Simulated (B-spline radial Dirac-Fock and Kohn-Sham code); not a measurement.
**X-ray scattering factor of Cm**

System: neutral curium, [Rn] 5f7 6d1 7s1 7p1 (not the ground configuration).

Level of theory: Dirac-Fock orbitals of the configuration average with a finite nucleus; a radial B-spline solver. f₀ is the Fourier transform of the spherical electron density, S the Waller-Hartree incoherent function, and s = sin θ/λ. The electron scattering factor follows from the Mott-Bethe formula f_e = 0.023934 Å⁻¹·(Z − f₀)/s².

| s (Å⁻¹) | f₀ | S | f_e (Å) |
| --- | --- | --- | --- |
| 0 | 96.000 | 0.000 | – |
| 0.05 | 94.083 | 2.360 | 18.352 |
| 0.1 | 90.185 | 5.905 | 13.918 |
| 0.15 | 85.783 | 9.330 | 10.868 |
| 0.2 | 81.155 | 12.545 | 8.883 |
| 0.25 | 76.515 | 15.500 | 7.462 |
| 0.3 | 72.072 | 18.267 | 6.363 |
| 0.35 | 67.959 | 20.899 | 5.479 |
| 0.4 | 64.220 | 23.378 | 4.754 |
| 0.45 | 60.841 | 25.681 | 4.156 |
| 0.5 | 57.780 | 27.825 | 3.659 |
| 0.6 | 52.425 | 31.780 | 2.897 |
| 0.7 | 47.856 | 35.439 | 2.352 |
| 0.8 | 43.901 | 38.840 | 1.948 |
| 0.9 | 40.454 | 41.996 | 1.641 |
| 1 | 37.428 | 44.921 | 1.402 |
| 1.1 | 34.740 | 47.605 | 1.212 |
| 1.2 | 32.317 | 50.032 | 1.058 |
| 1.4 | 28.065 | 54.136 | 0.830 |
| 1.6 | 24.444 | 57.490 | 0.669 |
| 1.8 | 21.412 | 60.405 | 0.551 |
| 2 | 18.971 | 63.061 | 0.461 |
| 2.5 | 15.048 | 68.925 | 0.310 |
| 3 | 12.876 | 73.727 | 0.221 |
| 3.5 | 11.170 | 77.408 | 0.166 |
| 4 | 9.555 | 80.170 | 0.129 |
| 5 | 6.946 | 84.047 | 0.085 |
| 6 | 5.478 | 86.727 | 0.060 |

f₀ starts at the number of electrons, 96, and has fallen to half at s ≈ 0.70 Å⁻¹. The sum of ⟨r²⟩ over the electrons is 120.2 bohr². It fixes the forward electron scattering factor, f_e(0) = (a₀/3)Σ⟨r²⟩ = 21.194 Å.

Values without a named source are computed, but for edge energies of neutral atoms, which are taken from tables.
